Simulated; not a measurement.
Results of a calculation; reference values are marked as such.
Question: The mean radii <r> (bohr) of the occupied orbitals of an atom or ion are listed with their occupations. Code: a radial shooting solver on a logarithmic mesh with Libxc functionals. Model: scalar-relativistic Kohn-Sham, PBE, spin-polarised, spherical densities, point nucleus.

| orbital | occ. | <r> |
|---|---|---|
| 1s down | 1 | 0.01341 |
| 1s up | 1 | 0.01341 |
| 2s up | 1 | 0.05633 |
| 2s down | 1 | 0.05633 |
| 2p up | 3 | 0.05269 |
| 2p down | 3 | 0.05269 |
| 3s up | 1 | 0.1454 |
| 3s down | 1 | 0.1454 |
| 3p up | 3 | 0.1500 |
| 3p down | 3 | 0.1500 |
| 3d up | 5 | 0.1365 |
| 3d down | 5 | 0.1365 |
| 4s up | 1 | 0.3145 |
| 4s down | 1 | 0.3145 |
| 4p up | 3 | 0.3394 |
| 4p down | 3 | 0.3394 |
| 4d up | 5 | 0.3520 |
| 4d down | 5 | 0.3520 |
| 4f up | 7 | 0.3474 |
| 4f down | 7 | 0.3473 |
| 5s up | 1 | 0.6531 |
| 5s down | 1 | 0.6520 |
| 5p up | 3 | 0.7363 |
| 5p down | 3 | 0.7346 |
| 5d up | 5 | 0.8627 |
| 5d down | 5 | 0.8603 |
| 6s up | 1 | 1.434 |
| 6s down | 1 | 1.440 |
| 6p up | 3 | 1.775 |
| 6p down | 3 | 1.794 |
| 5f up | 4 | 1.398 |
| 7s up | 1 | 3.935 |
| 7s down | 1 | 4.120 |
| 6d up | 1 | 3.145 |

Name the element and its charge. Open shells, if any, are filled with parallel spins first.

Answer: Z = 93, neptunium, charge 0: Np in [Rn] 5f4 6d1 7s2. The 1s radius gives Z: for a bare nucleus <r> = (2 gamma + 1)/(2Z) with gamma = sqrt(1 - (Z/c)^2), 0.01327 bohr for Z = 93, and screening makes it slightly larger (0.01341 here). The occupations add up to 93, and the charge is Z minus that.

The run behind this took 0.26 s of wall time on one thread (processor not recorded).
